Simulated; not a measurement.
Born–Oppenheimer molecular dynamics of BrH5OSi (8 atoms, charge 0, multiplicity 1). It starts at the highest image of a converged band. Of that band: Neighbouring images differ by up to 1.6 eV, so the band resolves the path poorly. A vibrational analysis at the climbing image gives one clearly imaginary mode, 608i cm⁻¹: a first-order saddle point.

Level of theory: RHF/def2-SVP.

* ensemble: NVE (velocity Verlet)
* time step: 0.5 fs
* steps asked: 200
* starting velocities drawn for: 100 K
* seed: 10664

Frames 0.5 fs apart, positions in Å, forces in eV/Å.

Velocities at 20 fs (Å/ps):

```
Si 2.31 -2.94 -1.08
H -18.00 22.95 11.64
H -6.56 3.38 -3.82
O 3.15 -3.33 4.47
H -5.88 -0.89 0.79
H 0.83 -19.89 -1.59
Br -0.84 1.30 -0.82
H -18.48 26.57 17.46
```

```xyz
8
Properties=species:S:1:pos:R:3:forces:R:3 time_fs=20 energy_less_start_eV=-0.140 T=280
Si 0.114 -0.176 -0.193 0.68 -0.66 0.06
H -0.278 0.257 1.695 -0.05 0.06 0.18
H 1.452 0.243 -0.547 0.08 0.01 -0.09
O -0.734 1.238 -0.247 -0.24 -0.38 0.06
H -1.680 1.232 -0.320 0.17 0.05 0.05
H -0.725 -1.239 -0.736 -0.04 0.13 -0.01
Br 1.432 -2.275 1.097 -0.53 0.74 -0.45
H 0.131 -0.386 1.757 -0.05 0.05 0.20
8
Properties=species:S:1:pos:R:3:forces:R:3 time_fs=20.5 energy_less_start_eV=-0.145 T=287
Si 0.115 -0.177 -0.193 0.57 -0.82 0.03
H -0.287 0.269 1.701 -0.04 0.05 0.19
H 1.448 0.245 -0.549 0.14 0.02 -0.11
O -0.733 1.236 -0.245 -0.52 -0.38 0.03
H -1.683 1.232 -0.319 0.42 0.05 0.07
H -0.725 -1.249 -0.737 0.02 0.26 0.03
Br 1.431 -2.275 1.096 -0.55 0.78 -0.45
H 0.121 -0.373 1.766 -0.05 0.04 0.22
8
Properties=species:S:1:pos:R:3:forces:R:3 time_fs=21 energy_less_start_eV=-0.149 T=292
Si 0.117 -0.179 -0.194 0.48 -0.96 0.00
H -0.296 0.280 1.708 -0.04 0.05 0.19
H 1.446 0.247 -0.551 0.20 0.03 -0.12
O -0.731 1.235 -0.242 -0.72 -0.37 0.00
H -1.685 1.232 -0.319 0.61 0.04 0.09
H -0.724 -1.258 -0.737 0.08 0.36 0.06
Br 1.431 -2.274 1.096 -0.57 0.82 -0.45
H 0.112 -0.359 1.775 -0.04 0.03 0.23
8
Properties=species:S:1:pos:R:3:forces:R:3 time_fs=21.5 energy_less_start_eV=-0.153 T=298
Si 0.118 -0.180 -0.194 0.40 -1.08 -0.02
H -0.306 0.292 1.714 -0.03 0.04 0.20
H 1.443 0.248 -0.554 0.25 0.03 -0.14
O -0.730 1.233 -0.240 -0.83 -0.37 -0.02
H -1.685 1.231 -0.318 0.71 0.04 0.10
H -0.724 -1.266 -0.738 0.13 0.46 0.08
Br 1.431 -2.273 1.095 -0.59 0.86 -0.45
H 0.103 -0.346 1.785 -0.04 0.02 0.24
8
Properties=species:S:1:pos:R:3:forces:R:3 time_fs=22 energy_less_start_eV=-0.160 T=306
Si 0.119 -0.182 -0.195 0.35 -1.17 -0.04
H -0.315 0.304 1.722 -0.03 0.04 0.20
H 1.442 0.250 -0.557 0.28 0.03 -0.15
O -0.729 1.231 -0.238 -0.84 -0.37 -0.02
H -1.684 1.231 -0.317 0.70 0.03 0.10
H -0.723 -1.273 -0.739 0.17 0.53 0.10
Br 1.430 -2.273 1.095 -0.60 0.90 -0.46
H 0.093 -0.332 1.796 -0.04 0.01 0.26
8
Properties=species:S:1:pos:R:3:forces:R:3 time_fs=22.5 energy_less_start_eV=-0.168 T=317
Si 0.120 -0.184 -0.196 0.33 -1.23 -0.05
H -0.325 0.316 1.730 -0.02 0.03 0.21
H 1.440 0.252 -0.560 0.29 0.03 -0.15
O -0.728 1.229 -0.236 -0.73 -0.38 -0.02
H -1.681 1.231 -0.315 0.60 0.03 0.10
H -0.722 -1.279 -0.739 0.19 0.59 0.11
Br 1.429 -2.272 1.095 -0.62 0.94 -0.46
H 0.083 -0.319 1.807 -0.03 0.00 0.27
8
Properties=species:S:1:pos:R:3:forces:R:3 time_fs=23 energy_less_start_eV=-0.179 T=331
Si 0.122 -0.186 -0.196 0.34 -1.27 -0.06
H -0.334 0.328 1.738 -0.02 0.03 0.21
H 1.440 0.254 -0.563 0.29 0.02 -0.15
O -0.727 1.227 -0.234 -0.54 -0.39 -0.01
H -1.676 1.232 -0.314 0.40 0.03 0.09
H -0.720 -1.284 -0.739 0.19 0.62 0.11
Br 1.429 -2.271 1.094 -0.64 0.97 -0.46
H 0.073 -0.305 1.819 -0.03 -0.01 0.28
8
Properties=species:S:1:pos:R:3:forces:R:3 time_fs=23.5 energy_less_start_eV=-0.191 T=346
Si 0.123 -0.188 -0.197 0.38 -1.27 -0.07
H -0.344 0.340 1.747 -0.01 0.02 0.22
H 1.440 0.257 -0.567 0.27 0.01 -0.15
O -0.726 1.225 -0.231 -0.27 -0.40 0.01
H -1.671 1.232 -0.312 0.13 0.02 0.07
H -0.718 -1.287 -0.738 0.19 0.62 0.10
Br 1.429 -2.270 1.093 -0.66 1.01 -0.46
H 0.064 -0.291 1.831 -0.03 -0.01 0.29
8
Properties=species:S:1:pos:R:3:forces:R:3 time_fs=24 energy_less_start_eV=-0.203 T=362
Si 0.125 -0.190 -0.197 0.44 -1.25 -0.08
H -0.353 0.352 1.756 0.00 0.01 0.23
H 1.441 0.259 -0.572 0.24 -0.01 -0.14
O -0.725 1.223 -0.229 0.03 -0.42 0.03
H -1.665 1.232 -0.310 -0.16 0.02 0.05
H -0.715 -1.288 -0.738 0.16 0.61 0.08
Br 1.428 -2.269 1.093 -0.68 1.05 -0.47
H 0.054 -0.278 1.845 -0.03 -0.02 0.30
8
Properties=species:S:1:pos:R:3:forces:R:3 time_fs=24.5 energy_less_start_eV=-0.216 T=379
Si 0.126 -0.193 -0.198 0.53 -1.19 -0.07
H -0.362 0.364 1.766 0.00 0.00 0.23
H 1.443 0.261 -0.576 0.19 -0.03 -0.13
O -0.724 1.221 -0.227 0.32 -0.44 0.06
H -1.659 1.232 -0.308 -0.44 0.02 0.03
H -0.712 -1.288 -0.737 0.13 0.57 0.05
Br 1.427 -2.268 1.092 -0.71 1.09 -0.47
H 0.044 -0.264 1.859 -0.03 -0.02 0.31
8
Properties=species:S:1:pos:R:3:forces:R:3 time_fs=25 energy_less_start_eV=-0.229 T=396
Si 0.128 -0.195 -0.198 0.64 -1.12 -0.07
H -0.372 0.377 1.777 0.01 -0.01 0.24
H 1.445 0.263 -0.581 0.13 -0.06 -0.11
O -0.723 1.219 -0.225 0.55 -0.46 0.08
H -1.655 1.232 -0.306 -0.66 0.02 0.01
H -0.709 -1.287 -0.736 0.08 0.51 0.01
Br 1.427 -2.268 1.092 -0.73 1.13 -0.47
H 0.034 -0.251 1.873 -0.03 -0.02 0.32
8
Properties=species:S:1:pos:R:3:forces:R:3 time_fs=25.5 energy_less_start_eV=-0.244 T=415
Si 0.129 -0.197 -0.199 0.77 -1.02 -0.06
H -0.382 0.389 1.788 0.02 -0.01 0.24
H 1.447 0.265 -0.587 0.07 -0.08 -0.10
O -0.722 1.216 -0.222 0.68 -0.47 0.10
H -1.652 1.233 -0.304 -0.77 0.01 0.01
H -0.705 -1.285 -0.735 0.02 0.42 -0.03
Br 1.426 -2.267 1.091 -0.75 1.17 -0.48
H 0.024 -0.238 1.889 -0.03 -0.02 0.32
```

Of the whole run (100 fs, mean temperature of the second half 2455 K): The conserved energy stayed within 0.062 meV per atom of its start (net change 0.047 meV per atom), so the integration is sound. The kinetic energy rose, since the run started high on the potential surface and went downhill. It ends in pieces (BrH3OSi + H2), so much of that is their flight and rotation, not heat. A run of 0.1 ps of so small a system gives no equilibrium averages. The orbitals stay closed-shell, which can raise the energy where a bond breaks towards radicals; this wasn't checked here.

The run took 5 min on 1 thread of Arm Neoverse V2, with other jobs on the host, peak memory 0.16 GiB.
